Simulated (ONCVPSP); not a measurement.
sulfur (S) ONCV: all-electron and pseudo phase curves

* Element: sulfur
* Generator: ONCVPSP 4.0.1
* Type: optimised norm-conserving Vanderbilt (ONCV)
* Functional: LDA (Perdew-Wang 92)
* Relativity: scalar-relativistic
* Frozen core: [He]
* Valence charge: 14
* Reference configuration: 2s2 2p6 3s2 3p3.5 (charge +0.5)
* Partial waves: 2s+3s: rc 0.85 bohr, ncon 3, nbas 7, qcut 17.8 1/bohr, 2 projectors; 2p+3p: rc 0.65 bohr, ncon 3, nbas 6, qcut 23.2 1/bohr, 3 projectors, debl 0.2 Ha; d scattering state at 0.12 Ha: rc 0.80 bohr, ncon 4, nbas 8, qcut 13.4 1/bohr, 2 projectors, debl 2.5 Ha
* Local potential: polynomial inside 0.55 bohr (lpopt 5, dvloc0 2 Ha)
* Core correction: none

In the p channel the program set the typed energies aside and used -5.956, -0.433, 0.250 Ha.

The phase is arctan(r·R′/R) of the radial function R(r), unwrapped; energies in Ha, scanned from -9 to 5 Ha. A pole is an energy at which the radial function vanishes at the test radius. The pseudo phase is shifted by a multiple of π to meet the all-electron one at the reference energy, and phase errors are pseudo minus all-electron; the curves can meet again beyond the range given. Levels narrower than the energy grid can be missing from the lists of poles.

Task: For each channel, where are the poles, and over which energies does the pseudopotential scatter like the atom?

Result:

```json
{"channel": "s", "radius (bohr)": "0.86", "reference energy (Ha)": "-0.82", "poles, all-electron": "-6.74", "poles, pseudo": "-6.74", "unbroken range about the reference energy with phases within 0.05 rad": "the whole range", "phase error 1 Ha above the reference energy (rad)": "+0.000"}
{"channel": "p", "radius (bohr)": "0.66", "reference energy (Ha)": "-0.43", "poles, all-electron": "-2.72", "poles, pseudo": "-2.72", "unbroken range about the reference energy with phases within 0.05 rad": "the whole range", "phase error 1 Ha above the reference energy (rad)": "-0.000"}
{"channel": "d", "radius (bohr)": "0.81", "reference energy (Ha)": "0.12", "poles, all-electron": "none", "poles, pseudo": "none", "unbroken range about the reference energy with phases within 0.05 rad": "the whole range", "phase error 1 Ha above the reference energy (rad)": "+0.000"}
```

Phases in the s channel:

```json
{"E (Ha)": "-8.96", "all-electron": "-0.667", "pseudo": "-0.667"}
{"E (Ha)": "-8.24", "all-electron": "-1.180", "pseudo": "-1.180"}
{"E (Ha)": "-7.52", "all-electron": "-1.426", "pseudo": "-1.426"}
{"E (Ha)": "-6.80", "all-electron": "-1.562", "pseudo": "-1.562"}
{"E (Ha)": "-6.08", "all-electron": "-1.652", "pseudo": "-1.652"}
{"E (Ha)": "-5.36", "all-electron": "-1.721", "pseudo": "-1.721"}
{"E (Ha)": "-4.64", "all-electron": "-1.779", "pseudo": "-1.779"}
{"E (Ha)": "-3.92", "all-electron": "-1.833", "pseudo": "-1.833"}
{"E (Ha)": "-3.20", "all-electron": "-1.887", "pseudo": "-1.887"}
{"E (Ha)": "-2.48", "all-electron": "-1.945", "pseudo": "-1.945"}
{"E (Ha)": "-1.76", "all-electron": "-2.011", "pseudo": "-2.011"}
{"E (Ha)": "-1.04", "all-electron": "-2.089", "pseudo": "-2.089"}
{"E (Ha)": "-0.32", "all-electron": "-2.187", "pseudo": "-2.187"}
{"E (Ha)": "0.40", "all-electron": "-2.314", "pseudo": "-2.314"}
{"E (Ha)": "1.12", "all-electron": "-2.483", "pseudo": "-2.483"}
{"E (Ha)": "1.84", "all-electron": "-2.709", "pseudo": "-2.709"}
{"E (Ha)": "2.56", "all-electron": "-2.996", "pseudo": "-2.996"}
{"E (Ha)": "3.28", "all-electron": "-3.315", "pseudo": "-3.315"}
{"E (Ha)": "4.00", "all-electron": "-3.611", "pseudo": "-3.611"}
{"E (Ha)": "4.72", "all-electron": "-3.849", "pseudo": "-3.849"}
```

Cost: the ONCVPSP run behind this took 4.6 s of wall time on one thread (processor not recorded).
